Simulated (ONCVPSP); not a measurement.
**Logarithmic derivatives: Pu (Z = 94), ONCV**

Pu, optimised norm-conserving Vanderbilt (ONCV), made with ONCVPSP 4.0.1 (PBE, scalar-relativistic). Core [Xe] 4f14 5d10, reference 5f6 6s2 6p6 7s0.5 (charge +1.5). Waves: 6s+7s: rc 2.15 bohr, ncon 5, nbas 9, qcut 5 1/bohr, 2 projectors; 6p: rc 2.45 bohr, ncon 4, nbas 8, qcut 6.6 1/bohr, 1 projector; d scattering state at 0.21 Ha: rc 1.90 bohr, ncon 4, nbas 7, qcut 5.2 1/bohr, local; 5f: rc 1.90 bohr, ncon 5, nbas 10, qcut 9.5 1/bohr, 2 projectors, debl 0.9 Ha. Local part: the d channel. Core correction: Teter function, fcfact 4.75, rcfact 1.4.

In the d channel the program set the typed energies aside and used 0.050 Ha.

The phase is arctan(r·R′/R) of the radial function R(r), unwrapped; energies in Ha, scanned from -4 to 5 Ha. A pole is an energy at which the radial function vanishes at the test radius. The pseudo phase is shifted by a multiple of π to meet the all-electron one at the reference energy, and phase errors are pseudo minus all-electron; the curves can meet again beyond the range given. Levels narrower than the energy grid can be missing from the lists of poles.

```
channel  radius (bohr)  reference energy (Ha)  poles, all-electron  poles, pseudo  unbroken range about the reference energy with phases within 0.05 rad  phase error 1 Ha above the reference energy (rad)
      s           2.19                  -0.43          -1.83, 4.11    -1.83, 4.15                                                        the whole range                                             +0.001
      p           2.48                  -1.18          -0.80, 3.74    -0.80, 3.01                                                              below 0.3                                             -0.012
      d           1.93                   0.05                 2.64           2.37                                                            -3.7 to 3.2                                             -0.008
      f           1.93                  -0.42                 0.01           0.01                                                        the whole range                                             +0.000
```

Phases in the d channel:

| E (Ha) | all-electron | pseudo |
| --- | --- | --- |
| -3.98 | 1.391 | 1.311 |
| -3.74 | 1.347 | 1.298 |
| -3.50 | 1.321 | 1.284 |
| -3.26 | 1.298 | 1.267 |
| -3.02 | 1.275 | 1.247 |
| -2.78 | 1.249 | 1.224 |
| -2.54 | 1.220 | 1.196 |
| -2.30 | 1.185 | 1.162 |
| -2.06 | 1.141 | 1.118 |
| -1.82 | 1.085 | 1.062 |
| -1.58 | 1.011 | 0.986 |
| -1.34 | 0.906 | 0.880 |
| -1.10 | 0.751 | 0.725 |
| -0.86 | 0.515 | 0.489 |
| -0.62 | 0.163 | 0.143 |
| -0.38 | -0.271 | -0.280 |
| -0.14 | -0.656 | -0.658 |
| 0.10 | -0.925 | -0.925 |
| 0.34 | -1.101 | -1.103 |
| 0.58 | -1.220 | -1.223 |
| 0.82 | -1.303 | -1.309 |
| 1.06 | -1.365 | -1.373 |
| 1.30 | -1.413 | -1.423 |
| 1.54 | -1.452 | -1.465 |
| 1.78 | -1.484 | -1.500 |
| 2.02 | -1.512 | -1.530 |
| 2.26 | -1.536 | -1.559 |
| 2.50 | -1.559 | -1.585 |
| 2.74 | -1.580 | -1.612 |
| 2.98 | -1.600 | -1.639 |
| 3.22 | -1.619 | -1.668 |
| 3.46 | -1.639 | -1.701 |
| 3.70 | -1.660 | -1.740 |
| 3.94 | -1.682 | -1.790 |
| 4.18 | -1.707 | -1.859 |
| 4.42 | -1.736 | -1.962 |
| 4.66 | -1.770 | -2.139 |
| 4.90 | -1.813 | -2.488 |

The ONCVPSP run behind this needed 5.5 s of wall time on one thread (processor not recorded).
